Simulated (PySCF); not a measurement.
Compound: Mo(C6H6)(CO)3, C9H6MoO3 (singlet state).
Bonds: Mo1–C2, Mo1–C3, Mo1–C4, Mo1–C5, Mo1–C6, Mo1–C7, Mo1–C14, Mo1–C16, Mo1–C18, C2–C3, C2–C7, C3–C4, C4–C5, C5–C6, C6–C7, C14–O15, C16–O17, C18–O19. Hydrogens: H8 on C2; H9 on C3; H10 on C4; H11 on C5; H12 on C6; H13 on C7.

Method: PySCF 2.14.0, PBE0-D3(BJ)/def2-SVP geometry optimisation, gas phase, def2 core potentials past Kr; density fitting, grid level 1; the optimiser is geomeTRIC in internal coordinates, started from a GFN2-xTB structure with every atom displaced at random (about 0.03 Å).

Geometry at step 0:
```
atom  x, y, z in Å
Mo1     0.0892   -0.0840   -0.7085
C2      1.1871    0.6474    1.1925
C3     -0.0264    1.4093    1.1194
C4     -1.1278    0.7761    1.0946
C5     -1.3049   -0.6426    1.0842
C6     -0.1180   -1.3777    1.1636
C7      1.1616   -0.7617    1.2105
H8      2.2133    1.1661    1.2986
H9      0.0727    2.5151    1.2760
H10    -2.1436    1.3558    1.1778
H11    -2.2860   -1.1309    1.1930
H12    -0.1530   -2.4695    1.2828
H13     1.9576   -1.3054    1.3040
C14     1.5135   -0.1166   -1.8621
O15     2.4931   -0.2311   -2.5244
C16    -0.5846    1.3645   -1.9561
O17    -0.9573    2.1759   -2.6845
C18    -0.7895   -1.2425   -1.9400
O19    -1.2598   -2.0547   -2.6369
```

Task: What forces act on the atoms?

Result: 
```tsv
atom	Fx (eV/Å)	Fy (eV/Å)	Fz (eV/Å)
Mo1	-3.872	3.827	0.573
C2	2.375	1.311	0.428
C3	8.629	3.962	0.933
C4	-11.126	-3.009	0.302
C5	0.415	0.753	0.677
C6	0.794	-1.941	0.487
C7	-5.798	3.371	-0.370
H8	-1.770	-0.666	-0.272
H9	-0.279	-0.914	-0.559
H10	1.907	-0.869	-0.459
H11	0.314	0.360	-0.331
H12	-0.061	0.187	-0.224
H13	5.208	-3.393	0.553
C14	5.484	-1.335	-2.928
O15	-2.318	0.615	1.190
C16	0.200	-0.343	0.273
O17	0.148	-0.335	0.383
C18	-0.520	-2.939	-1.333
O19	0.270	1.356	0.678
```

The largest, 11.53 eV/Å, acts on C4; the rms over all components is 2.722 eV/Å. The forces sum to zero within rounding, as they must for an isolated molecule in no field.

Task: Give the force on C4 in Eh/bohr and in nN.

Result: 11.530 eV/Å ÷ 51.422 = 0.22422 Eh/bohr, and 11.530 eV/Å × 1.602 = 18.47 nN.

Task: How far is this geometry from the end of the optimisation?

Result: 1.938 eV above it, and 0.102 Å rms away after alignment. The bonds farthest from their final lengths, with half the difference of the two atoms' forces along the bond (positive lengthens):

```
   bond  now (Å)  final (Å)  force along bond (eV/Å)
  C3–C4    1.271      1.428                   +10.30
Mo1–C14    1.833      1.971                    +4.78
 C7–H13    0.969      1.091                    +6.47
 C4–H10    1.173      1.091                    -5.14
Mo1–C18    1.906      1.972                    +1.90
  C2–H8    1.155      1.091                    -2.32
```

The angle farthest from its final value is Mo1–C3–H9, 136.6° against 126.5°.

Of the 6 listed bonds off by 0.010 Å or more, this force points towards the final length in 6.

The cost below is that of the whole optimisation. Hardware: Arm Neoverse V2, one thread, shared host. Cost: 10 min wall, 1.3 GiB resident at most.
